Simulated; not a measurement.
Hs4.25+, 103.75 electrons, occupied as [Rn] 5f14 7s(up 0.5, down 0.5) 6d(up 2.5, down 0.25) (fractional occupations, a model configuration).

Method: scalar-relativistic Kohn-Sham, r2SCAN, spin-polarised, spherical densities, finite nucleus; meta-GGA in the generalised Kohn-Sham scheme; Fermi nuclear charge, rms radius 5.97 fm (estimated from 0.836 A^(1/3) + 0.57 fm); computed with a radial shooting solver on a logarithmic mesh with Libxc functionals.

Energy parts (eV):
part                       energy
total                 -1157205.80
kinetic                1486412.20
electron-nucleus      -3038521.81
Hartree                 412167.37
exchange-correlation    -17263.57

Orbitals (lengths in bohr, moments of r in powers of bohr; r(max) is where P^2 peaks):
orbital  occ.  eigenvalue (eV)    r(max)      <r>
1s down     1        -174351.0  0.005801  0.01051
1s up       1        -174351.0  0.005801  0.01051
2s up       1        -34945.66   0.03681  0.04407
2s down     1        -34945.54   0.03681  0.04407
2p up       3        -26933.10   0.03346  0.04358
2p down     3        -26932.99   0.03346  0.04358
3s up       1        -9319.491    0.1059   0.1146
3s down     1        -9319.478    0.1059   0.1146
3p up       3        -7164.236    0.1132   0.1231
3p down     3        -7164.220    0.1132   0.1231
3d up       5        -5747.696   0.09364   0.1133
3d down     5        -5747.629   0.09364   0.1133
4s up       1        -2646.056    0.2348   0.2448
4s down     1        -2645.982    0.2348   0.2448
4p up       3        -1946.068    0.2595   0.2716
4p down     3        -1946.019    0.2595   0.2716
4d up       5        -1403.986    0.2621   0.2806
4d down     5        -1403.915    0.2621   0.2806
4f up       7        -886.0293    0.2222   0.2679
4f down     7        -885.9524    0.2222   0.2679
5s up       1        -694.0410    0.4718   0.4891
5s down     1        -693.7951    0.4718   0.4892
5p up       3        -465.6236    0.5351   0.5609
5p down     3        -465.4314    0.5352   0.5610
5d up       5        -271.7510    0.5902   0.6370
5d down     5        -271.5994    0.5903   0.6369
6s up       1        -155.7509    0.9555    1.026
6s down     1        -154.9617    0.9533    1.020
6p up       3         -97.1102     1.157    1.272
6p down     3         -95.3209     1.150    1.261
5f up       7         -93.1541    0.6682   0.7978
5f down     7         -92.7878    0.6680   0.7939
6d up     2.5         -50.0333     1.495    1.711
6d down  0.25         -47.6470     1.485    1.720
7s up     0.5         -46.8623     2.090    2.234
7s down   0.5         -45.0163     2.117    2.282

The highest occupied level is 7s down at -45.016 eV. The density falls to 0.001 e/bohr^3 at r = 3.54 bohr. The electron density at the nucleus is 2.82e+07 e/bohr^3 (large components only). Spin moment in Bohr magnetons: 2.25.

The calculation behind this took 0.41 s of wall time on one thread (processor not recorded).
